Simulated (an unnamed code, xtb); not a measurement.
One start relaxed at several levels (xtb for GFN2-xTB, else the unnamed code in def2-TZVP; the unnamed code runs restricted): Ti(OH)4, start shape: trigonal monopyramidal.

```xyz
9

Ti    -0.1532    -0.2420    -0.3964
O      0.5856     1.3241     1.2521
H      0.7587     0.9459     2.1284
O     -0.2794     1.5169    -2.0109
H     -0.0294     2.3943    -1.6815
O     -2.0564    -0.7648     0.9532
H     -2.6543    -1.4302     0.5784
O      1.8761    -1.4783    -0.1314
H      1.9523    -2.2660    -0.6922
```
Charge 0, spin multiplicity 1.

The start has about Cs symmetry, which a relaxation tends to keep; saddle points are then followed down their imaginary modes, and whether a run stops on one can hang on numerical noise. Bonds are judged by distance (1.2 times the sum of covalent radii, 1.32 for bridging hydrogen, 1.5 where pieces are held stiffly; atoms across a flat four-ring of two O, N, S or halogen bridges, and doubly bridged s-block atoms, are not joined).

```csv
level,first stationary point,lowering from it (kcal/mol),final structure,point group,O–Ti bonds (Å),O–H bonds (Å),lowest mode (cm⁻¹),"rough cost (core-s, shared machine)"
GFN2-xTB,minimum,0.0,"same bonds, tetrahedral",S4,1.733 to 1.734,0.961,114,-
PBE,"first-order saddle, 149i cm⁻¹",0.3,"same bonds, tetrahedral",C1,1.820 to 1.828,0.969 to 0.970,75,900
B3LYP (VWN5),"first-order saddle, 132i cm⁻¹",0.2,"same bonds, tetrahedral",C1,1.810 to 1.817,0.961,88,1000
```

PBE: Another start of this set ends 0.51 kcal/mol lower at this level (tetrahedral; that end against this one: another conformation, H–O–Ti–O torsions 14/15/105° against 4/6/7/57/61/111°; S4).
B3LYP (VWN5): Another start of this set ends 0.37 kcal/mol lower at this level (tetrahedral; that end against this one: another conformation, H–O–Ti–O torsions 12/107° against 5/6/9/57/62/110°; S4).
